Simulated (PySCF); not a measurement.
# Electronic absorption of C5H4FO2P

C₅H₄FO₂P.
SMILES: `c1(F)c(pco1)C(=O)C`

Level of theory: TDDFT wB97X-D/def2-SVPD, vertical, gas phase, core orbitals frozen in the response (PySCF). The structure is a single GFN2-xTB conformer in the gas phase; no vibrational or solvent corrections. Torsions of this conformer, `[CH3:1][C:2](=[O:3])[c:4]1[p:5][cH:6][o:7][c:8]1[F:9]`: C1–C2–C4–P5 180°.

Question: Predict the UV-vis stick spectrum at this level.

Answer: 

```
state  E (eV)  E (hartree)       f  |μ| (D)  symmetry  main configurations (H = HOMO, L = LUMO)
   S1    4.21       0.1549  0.0005     0.18         –                H-1→L (72%), H-1→L+1 (20%)
   S2    5.26       0.1932   0.065     1.81        A′                                 H→L (88%)
   S3    5.54       0.2037   0.032     1.23        A′                               H→L+1 (92%)
   S4    5.78       0.2125  0.0088     0.63        A″   H-1→L+1 (41%), H-3→L (29%), H-1→L (15%)
   S5    6.00       0.2206   0.121     2.30        A′                               H-2→L (93%)
   S6    6.28       0.2309  0.0062     0.51        A″   H-3→L (46%), H-1→L+1 (30%), H→L+2 (11%)
   S7    6.34       0.2331  0.0002     0.10         –     H→L+2 (47%), H→L+3 (21%), H-3→L (16%)
   S8    6.60       0.2425  0.0004     0.13         –                             H-3→L+1 (77%)
```

Triplets (Tamm–Dancoff): T1 3.26 eV, H→L+1 (49%), H→L (44%); T2 3.74 eV, H-1→L (69%), H-1→L+1 (21%); T3 4.09 eV, H→L (36%), H→L+1 (28%), H-2→L (16%).

The lowest singlet lies at 4.21 eV (294 nm, ultraviolet) and is very weak; its leading configuration is HOMO-1→LUMO (72%). The strongest level in the table is S5 at 6.00 eV (207 nm, f = 0.121). Löwdin shares by element: HOMO carbon 56% or more, phosphorus 25% (atoms not listed hold the other 19%); LUMO carbon 32% or more, phosphorus 25%, oxygen 15% or more (atoms not listed hold the other 27%). Orbital energies (eV): HOMO-3 -10.79, HOMO-2 -10.35, HOMO-1 -9.65, HOMO -9.19, LUMO 0.04, LUMO+1 0.46, LUMO+2 1.81. Weighted by f, the mean energy of these states is 5.73 eV. The listed states span 2.39 eV, and the widest gap between neighbours is 1.04 eV (S1 to S2). Symmetry labels in Cs follow from the direction of the transition dipole and are given only for states with f of 0.002 or more. Only the lowest 8 singlets were computed, as vertical energies without vibronic structure.

The TDDFT wB97X-D/def2-SVPD run behind this (13 atoms in its input) took 54 s on one thread of Arm Neoverse V1, with a peak memory of 0.96 GiB. The host was shared, so the time is rough.
